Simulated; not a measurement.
Isolated molecules relaxed with PBE0-D4/def2-TZVP; ΔE leaves out vibrations. CBS: MP2 limit from def2 TZ/QZ plus the TZ coupled-cluster correction, frozen cores. Double bonds are as drawn, so ΔE can hold a change between cis and trans. Functionals use def2-TZVPP. B3LYP here is the variant with VWN-RPA as its local correlation; programs differ in this. For Ge outer-core shells are correlated without core-valence functions, which leaves a few kJ/mol of doubt a bond. Scalar relativity is left out up to krypton. Each species was taken in one conformer, which may not be the lowest.

Reaction (formal exchange of groups at a Ge–C bond): `FC[CH2][GeH3]` + `C/C=C\F` → `F/C=[CH]/[GeH3]` + `CCCF`

```tsv
level	ΔE (kJ/mol)
PBE-D4	-0.4
B3LYP-D4	-1.0
HF/def2-QZVPP	-6.8
SCS-MP2/def2-QZVPP	-4.5
```

What does CCSD(T)/CBS give? (An estimate is asked.)

The program gave: -2.6 kJ/mol. The listed levels differ from it by 2.2, 1.6, -4.2, -1.9 kJ/mol.

Largest T1 diagnostic among the species: 0.012.

CCSD(T)/CBS has its own doubt, a few kJ/mol and more with outer-core shells, so smaller differences from it don't rank the levels.

Wall-clock times of runs on species here: PBE0-D4/def2-TZVP vibrational analysis (2 runs), 71 s to 2 min each. They ran on 4 threads of AMD EPYC 7B13 or Intel Xeon Platinum 8175M. Shared hosts; development build.
